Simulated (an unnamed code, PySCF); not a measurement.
Reaction R1 + R2 → P1 + P2, each structure at its B3LYP-D3(BJ)/def2-SVP stationary point, reached from a drawn start (curvature not checked).
P1: C4H12Si (SMILES C[Si](C)(C)C), charge 0, multiplicity 1.
R1: C3H9Si (SMILES C[Si](C)C), charge 0, multiplicity 2.
R2, C4H12Ti (SMILES [CH3][Ti]([CH3])([CH3])[CH3]) (charge 0, multiplicity 1):
| atom | x (Å) | y (Å) | z (Å) |
|---|---|---|---|
| Ti | 0.0012 | 0.0037 | 0.0018 |
| C | 1.2099 | 1.2082 | 1.1687 |
| H | 1.4252 | 2.1520 | 0.6365 |
| H | 0.7012 | 1.4386 | 2.1218 |
| H | 2.1609 | 0.6888 | 1.3829 |
| C | 1.1770 | -1.1811 | -1.2183 |
| H | 1.5156 | -2.0724 | -0.6605 |
| H | 0.5943 | -1.5053 | -2.0989 |
| H | 2.0596 | -0.6105 | -1.5586 |
| C | -1.2329 | 1.1797 | -1.1679 |
| H | -0.7083 | 1.4630 | -2.0979 |
| H | -2.1488 | 0.6188 | -1.4261 |
| H | -1.5127 | 2.0955 | -0.6172 |
| C | -1.1534 | -1.2052 | 1.2184 |
| H | -2.0538 | -0.6560 | 1.5469 |
| H | -1.4633 | -2.1079 | 0.6621 |
| H | -0.5713 | -1.5097 | 2.1065 |
P2, C3H9Ti (SMILES [CH3][Ti]([CH3])[CH3]) (charge 0, multiplicity 2):
```csv
atom,x (Å),y (Å),z (Å)
Ti,0.0000,0.0000,0.4042
C,2.0497,-0.0298,0.0071
H,2.3679,0.8648,-0.5569
H,2.5910,-0.0380,0.9752
H,2.3417,-0.9331,-0.5574
C,-0.9990,1.7899,0.0064
H,-0.3625,2.4945,-0.5576
H,-1.9323,1.6179,-0.5584
H,-1.2635,2.2626,0.9743
C,-1.0507,-1.7601,0.0060
H,-1.3289,-2.2250,0.9738
H,-1.9785,-1.5609,-0.5588
H,-0.4349,-2.4828,-0.5580
```

P less R. No zero-point or thermal terms; singlets are restricted closed shells; open shells are unrestricted; no spin–orbit coupling. The spin states of the d-block species are the ones drawn and need not be the lowest.

Run with the unnamed code (Gaussian basis) for Hartree–Fock, density functionals and correlated methods; PySCF for the D3/D4 terms. All values are computed, each at the level named.

**Question.** One of these levels gives -1.507 eV for the reaction energy. Which?
A. HF/def2-QZVPP
B. wB97X-V/def2-TZVPP
C. PBE-D3(BJ)/def2-TZVPP

**Answer.** B, wB97X-V/def2-TZVPP. The others give -2.225 (HF/def2-QZVPP), -0.989 (PBE-D3(BJ)/def2-TZVPP)

The unnamed code is a program for electronic structure.
